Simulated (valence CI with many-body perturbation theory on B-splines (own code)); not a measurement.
# Md⁶¹⁺: E2, M1 decay

Calculated by configuration interaction combined with many-body perturbation theory (CI+MBPT): four valence electrons over a frozen Dirac-Fock core [Kr], radial functions for each j: 7 s, 7 p, 8 d, 6 f, 4 g, 1 h, with the one-electron correlation potential Σ1 (screened to all orders), the two-electron term Σ2, the three-electron term Σ3, Breit, model QED; selected single and double excitations, second order for the rest (own B-spline code, finite nucleus).

The last digits are not significant, and no measured levels were compared; by estimate large intervals hold to a few tenths of a per cent, small ones and those within an open d or f shell to about a per cent. The list stops below the first excitations out of the core. Only levels of the ground parity were solved; by the run's estimate the other parity begins above the list, which can be wrong where configurations are misplaced.

Lines 1 to 35 of 35 in falling wavelength, among levels below 1724700 cm⁻¹, chosen from the decays that carry over 1 % of a level's rate. Wavelengths and rates use the calculated energies. Electric multipoles are in the length gauge, E1 and E2 with the static RPA response of the core. S is in atomic units (e²a₀⁴ for E2 and M2, e²a₀⁶ for E3), for M1 in squared Bohr magnetons. Weak lines are less certain than strong ones. Lines between different terms over intervals too small for the method are left out, as are lines whose strength nearly cancels. The highest levels of a list are the least certain.

Levels are named by their leading jj configuration (3d3/2^4 stands for four electrons in 3d with j = 3/2), which in mixed levels can hold well under half, so a name can repeat and another be missing. Letters in brackets count levels of one name in rising energy.

```csv
λ vac (nm),Upper,Lower,Type,A (s⁻¹),S (a.u.)
725.4,(4d3/2^3 4d5/2) J=3,(4d3/2^3 4d5/2) J=2,M1,2.24e+01,2.22e+00
311.8,(4d3/2^3 4d5/2) J=3,(4d3/2^3 4d5/2) J=4,M1,2.14e+02,1.68e+00
124.8,(4d3/2^3 4d5/2) J=2,(4d3/2^3 4d5/2) J=1,M1,5.00e+03,1.80e+00
110.9,(4d3/2^2 4d5/2^2) J=2 [d],(4d3/2^2 4d5/2^2) J=2 [c],M1,5.22e+03,1.32e+00
44.91,(4d3/2^2 4d5/2^2) J=2 [d],(4d3/2^2 4d5/2^2) J=3 [a],M1,6.20e+03,1.04e-01
15.18,(4d3/2^2 4d5/2^2) J=2 [a],(4d3/2^3 4d5/2) J=3,M1,2.72e+05,1.76e-01
14.86,(4d3/2^2 4d5/2^2) J=2 [a],(4d3/2^3 4d5/2) J=2,M1,2.14e+06,1.30e+00
14.70,(4d3/2^2 4d5/2^2) J=4 [a],(4d3/2^3 4d5/2) J=3,M1,8.55e+05,9.07e-01
14.55,(4d3/2^2 4d5/2^2) J=3 [a],(4d3/2^3 4d5/2) J=3,M1,4.81e+06,3.84e+00
14.26,(4d3/2^2 4d5/2^2) J=3 [a],(4d3/2^3 4d5/2) J=2,M1,3.37e+06,2.54e+00
14.04,(4d3/2^2 4d5/2^2) J=4 [a],(4d3/2^3 4d5/2) J=4,M1,7.44e+06,6.87e+00
14.02,(4d3/2^3 4d5/2) J=1,(4d3/2^4) J=0,M1,8.27e+06,2.54e+00
13.53,(4d3/2^2 4d5/2^2) J=5,(4d3/2^3 4d5/2) J=4,M1,3.92e+06,3.96e+00
13.46,(4d3/2^2 4d5/2^2) J=3 [b],(4d3/2^3 4d5/2) J=3,M1,1.20e+06,7.56e-01
13.40,(4d3/2^2 4d5/2^2) J=1,(4d3/2^3 4d5/2) J=2,M1,7.17e+06,1.92e+00
13.30,(4d3/2^2 4d5/2^2) J=4 [b],(4d3/2^3 4d5/2) J=3,M1,1.52e+06,1.19e+00
13.28,(4d3/2^2 4d5/2^2) J=2 [a],(4d3/2^3 4d5/2) J=1,M1,1.10e+07,4.78e+00
13.22,(4d3/2^2 4d5/2^2) J=6,(4d3/2^3 4d5/2) J=4,E2,3.49e+03,1.64e-03
13.22,(4d3/2^2 4d5/2^2) J=0,(4d3/2^3 4d5/2) J=1,M1,1.73e+07,1.48e+00
13.21,(4d3/2^2 4d5/2^2) J=3 [b],(4d3/2^3 4d5/2) J=2,M1,1.21e+05,7.25e-02
13.18,(4d3/2^2 4d5/2^2) J=2 [b],(4d3/2^3 4d5/2) J=3,M1,5.47e+04,2.32e-02
12.94,(4d3/2^2 4d5/2^2) J=2 [b],(4d3/2^3 4d5/2) J=2,M1,2.13e+06,8.57e-01
12.90,(4d3/2^2 4d5/2^2) J=3 [b],(4d3/2^3 4d5/2) J=4,M1,3.67e+06,2.04e+00
12.76,(4d3/2^2 4d5/2^2) J=4 [b],(4d3/2^3 4d5/2) J=4,M1,2.08e+04,1.44e-02
12.61,(4d3/2^3 4d5/2) J=2,(4d3/2^4) J=0,E2,1.43e+04,2.03e-03
12.20,(4d3/2^2 4d5/2^2) J=2 [c],(4d3/2^3 4d5/2) J=3,M1,5.78e+06,1.94e+00
11.99,(4d3/2^2 4d5/2^2) J=2 [c],(4d3/2^3 4d5/2) J=2,M1,1.93e+06,6.18e-01
11.85,(4d3/2^2 4d5/2^2) J=4 [c],(4d3/2^3 4d5/2) J=3,M1,2.09e+06,1.16e+00
11.73,(4d3/2^2 4d5/2^2) J=2 [b],(4d3/2^3 4d5/2) J=1,M1,2.19e+05,6.54e-02
10.99,(4d3/2^2 4d5/2^2) J=2 [d],(4d3/2^3 4d5/2) J=3,M1,9.51e+04,2.34e-02
10.99,(4d3/2^2 4d5/2^2) J=2 [d],(4d3/2^3 4d5/2) J=3,E2,1.99e+04,1.42e-03
10.82,(4d3/2^2 4d5/2^2) J=2 [d],(4d3/2^3 4d5/2) J=2,M1,2.11e+05,4.97e-02
10.82,(4d3/2^2 4d5/2^2) J=2 [d],(4d3/2^3 4d5/2) J=2,E2,7.10e+03,4.71e-04
9.960,(4d3/2^2 4d5/2^2) J=2 [d],(4d3/2^3 4d5/2) J=1,M1,1.15e+04,2.10e-03
5.824,(4d3/2^2 4d5/2^2) J=2 [d],(4d3/2^4) J=0,E2,5.41e+03,1.62e-05
```

Cost: the calculation behind this needed 79 s (wall time) on one thread of Arm Neoverse N1. The host was shared with other jobs.
